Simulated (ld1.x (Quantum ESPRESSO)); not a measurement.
**Am TM: all-electron and pseudo phase curves**

| Property | Result |
| --- | --- |
| Element | Am (Z = 95) |
| Generator | ld1.x (Quantum ESPRESSO) 7.5 |
| Type | norm-conserving Troullier–Martins (Kleinman–Bylander form) |
| Functional | PBEsol |
| Relativity | scalar-relativistic |
| Frozen core | [Xe] 4f14 5d10 |
| Valence charge | 17 |
| Reference configuration | 5f7 6s2 6p6 6d0 7s1.5 7p0.5 |
| Partial waves | 6p (bound): rc 2.95 bohr; 6d (bound, empty): rc 2.85 bohr; 5f (bound): rc 1.00 bohr; 6s (bound): rc 1.55 bohr |
| Local potential | the s channel |
| Core correction | a·sin(br)/r model core inside 0.70 bohr |

Occupied shells without a wave of their own: 7p, 7s. They enter only through the test configuration that unscreens the potential, and ld1.x also counts them in the model core charge.

The phase is arctan(r·u′/u) with u = r·R(r), unwrapped; energies in Ry, scanned from -6 to 5 Ry. A pole is an energy at which the radial function vanishes at the test radius. The pseudo phase is shifted by a multiple of π to meet the all-electron one at the reference energy, and phase errors are pseudo minus all-electron; the curves can meet again beyond the range given. Levels narrower than the energy grid can be missing from the lists of poles.

Question: For each channel, where are the poles, and over which energies does the pseudopotential scatter like the atom?

Answer:

```json
{"channel": "s", "radius (bohr)": "3.21", "reference energy (Ry)": "-3.80", "poles, all-electron": "-3.78, 1.69", "poles, pseudo": "-3.78, 1.58", "unbroken range about the reference energy with phases within 0.05 rad": "below -0.4", "phase error 1 Ry above the reference energy (rad)": "-0.000"}
{"channel": "p", "radius (bohr)": "3.21", "reference energy (Ry)": "-1.75", "poles, all-electron": "-1.61, 3.31", "poles, pseudo": "-1.61, 2.86", "unbroken range about the reference energy with phases within 0.05 rad": "below 0.2", "phase error 1 Ry above the reference energy (rad)": "-0.004"}
{"channel": "d", "radius (bohr)": "3.21", "reference energy (Ry)": "-0.13", "poles, all-electron": "0.67", "poles, pseudo": "0.66", "unbroken range about the reference energy with phases within 0.05 rad": "below 2.1", "phase error 1 Ry above the reference energy (rad)": "-0.003"}
{"channel": "f", "radius (bohr)": "3.21", "reference energy (Ry)": "-0.25", "poles, all-electron": "-0.18, 3.39", "poles, pseudo": "-0.18, 3.44", "unbroken range about the reference energy with phases within 0.05 rad": "the whole range", "phase error 1 Ry above the reference energy (rad)": "+0.002"}
```

ld1.x takes every shell without a wave as core, so the model core holds the 7p, 7s electrons as well and exchange and correlation see them twice. This cancels in the reference configuration, but the file is broken for other ones, and its errors say nothing about a proper core correction.

Phases in the p channel:

| E (Ry) | all-electron | pseudo |
| --- | --- | --- |
| -6.00 | 1.435 | 1.435 |
| -5.74 | 1.432 | 1.432 |
| -5.48 | 1.428 | 1.428 |
| -5.22 | 1.424 | 1.424 |
| -4.96 | 1.419 | 1.419 |
| -4.70 | 1.414 | 1.414 |
| -4.44 | 1.408 | 1.408 |
| -4.18 | 1.402 | 1.402 |
| -3.92 | 1.394 | 1.394 |
| -3.66 | 1.386 | 1.385 |
| -3.40 | 1.375 | 1.375 |
| -3.14 | 1.362 | 1.362 |
| -2.88 | 1.345 | 1.344 |
| -2.62 | 1.319 | 1.319 |
| -2.36 | 1.276 | 1.275 |
| -2.10 | 1.162 | 1.161 |
| -1.84 | -0.312 | -0.315 |
| -1.58 | -1.602 | -1.602 |
| -1.32 | -1.717 | -1.718 |
| -1.06 | -1.773 | -1.775 |
| -0.80 | -1.819 | -1.822 |
| -0.54 | -1.868 | -1.874 |
| -0.28 | -1.929 | -1.941 |
| -0.02 | -2.018 | -2.041 |
| 0.24 | -2.162 | -2.215 |
| 0.50 | -2.437 | -2.572 |
| 0.76 | -2.995 | -3.284 |
| 1.02 | -3.718 | -3.958 |
| 1.28 | -4.149 | -4.285 |
| 1.54 | -4.360 | -4.446 |
| 1.80 | -4.476 | -4.539 |
| 2.06 | -4.549 | -4.601 |
| 2.32 | -4.600 | -4.645 |
| 2.58 | -4.638 | -4.681 |
| 2.84 | -4.669 | -4.710 |
| 3.10 | -4.694 | -4.737 |
| 3.36 | -4.716 | -4.762 |
| 3.62 | -4.737 | -4.787 |
| 3.88 | -4.757 | -4.815 |
| 4.14 | -4.776 | -4.846 |
| 4.40 | -4.797 | -4.885 |
| 4.66 | -4.819 | -4.938 |
| 4.92 | -4.846 | -5.018 |

Timing: the run behind this needed 2.2 s of wall time on one thread (processor not recorded).
